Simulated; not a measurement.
All-electron atom: Tc9+ in [Ar] 3d10 4s2 4p3.75 5p0.25 (fractional occupations, a model configuration).

Calculated with a radial shooting solver on a logarithmic mesh with Libxc functionals: Dirac Kohn-Sham, PBE, spin-unpolarised, spherical densities, finite nucleus; open shells fill j = l - 1/2 first; Fermi nuclear charge, rms radius 4.4112 fm.

Energy parts (hartree):
| part | energy |
|---|---|
| total | -4262.07129 |
| kinetic | 4428.60404 |
| electron-nucleus | -10098.43220 |
| Hartree | 1530.94589 |
| exchange-correlation | -123.18902 |

Orbitals (lengths in bohr, moments of r in powers of bohr; <r^-3> diverges for s and p1/2; r(max) is where P^2 peaks):
orbital,occ.,eigenvalue (hartree),r(max),<1/r>,<r^4>,<r^-3>
1s1/2,2,-772.5370,0.02228,44.71,6.520e-06,-
2s1/2,2,-115.3392,0.1263,10.20,0.001194,-
2p1/2,2,-106.8351,0.09813,10.18,0.0007897,-
2p3/2,4,-102.4873,0.1020,9.670,0.0008890,2595
3s1/2,2,-24.88330,0.3719,3.519,0.05933,-
3p1/2,2,-21.61446,0.3587,3.421,0.06049,-
3p3/2,4,-20.88135,0.3681,3.298,0.06658,443.7
3d3/2,4,-15.10871,0.3086,3.121,0.06536,65.87
3d5/2,6,-14.96680,0.3113,3.089,0.06737,62.66
4s1/2,2,-7.94386,0.9161,1.407,1.679,-
4p1/2,2,-6.89257,0.9539,1.322,2.102,-
4p3/2,1.75,-6.75067,0.9732,1.290,2.258,86.64
4d3/2,0,-5.05330,1.065,1.122,3.751,10.82
4d5/2,0,-5.03013,1.071,1.115,3.822,10.32
5s1/2,0,-3.75039,1.889,0.7142,22.82,-
5p1/2,0.25,-3.35843,2.011,0.6711,29.49,-
4f5/2,0,-3.33339,1.212,0.8262,8.632,1.044
4f7/2,0,-3.33168,1.213,0.8252,8.657,1.038
5p3/2,0,-3.31241,2.042,0.6597,31.08,28.22
6p1/2,0,-2.00171,3.492,0.4160,209.4,-
6p3/2,0,-1.97997,3.531,0.4105,218.3,13.35

The highest occupied level is 5p1/2 at -91.388 eV. The configuration is held as typed, so some empty levels lie below it. The electron density at the nucleus is 1.002e+05 e/bohr^3.

Timing: the run behind this needed 0.12 s of wall time on one thread of Arm Neoverse V2. The host was shared with other jobs.
